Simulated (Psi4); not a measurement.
**CH2ClNSi (SMILES N#C[SiH2]Cl): entropy by statistical mechanics**

A singlet with charge 0, relaxed at PBE-D3(BJ)/def2-SVP (density fitting) (Psi4 1.11):

```xyz
6

N     0.7370   -2.2083    0.8871
C     0.4270   -1.1532    0.4773
Si   -0.0441    0.5280   -0.1649
Cl   -1.9112    0.3946   -1.0397
H     0.9759    0.9271   -1.1815
H    -0.0844    1.4633    0.9999
```

Harmonic wavenumbers in cm⁻¹: 120, 243, 345, 544, 588, 607, 696, 842, 906, 2210, 2223, 2244.

Masses in u: N 14.007, C 12.011, Si 28.085, Cl 35.45, H 1.008. Take T = 298.15 K, p = 1 bar, R = 8.3145 J/(mol K), kT/hc = 207.22 cm⁻¹, rigid rotor and harmonic oscillator.

Compute the standard molar entropy.


1. Translation (Sackur–Tetrode): S = R[3/2 ln M + 5/2 ln T − 1.1517] with M = 91.569 gives 165.2 J/(mol K).
2. Rotation: principal moments 44.693, 216.331, 254.804 u Å² give A, B, C = 0.3772, 0.0779, 0.0662 cm⁻¹; the symmetry number is σ = 1; q = (√π/σ)√((kT/hc)³/ABC) = 119878; S = R(ln q + 3/2) = 109.7.
3. Vibration: with u = ν̃/207.22, each mode gives R[u/(eᵘ − 1) − ln(1 − e⁻ᵘ)]; the sum is 34.1, most from 120 cm⁻¹ (13.0), 243 cm⁻¹ (7.5), 345 cm⁻¹ (5.0).
4. Spin: R ln 1 = 0.0.
5. Sum: 165.2 + 109.7 + 34.1 + 0.0 = 309.0 J/(mol K).

No measured value is set beside it here. Where a soft mode is a torsion, a harmonic oscillator describes it poorly.

Time and hardware: the Psi4 run behind this (6 atoms in its input) took 4.9 min on one thread of AMD EPYC 7571. The host was shared with other jobs.
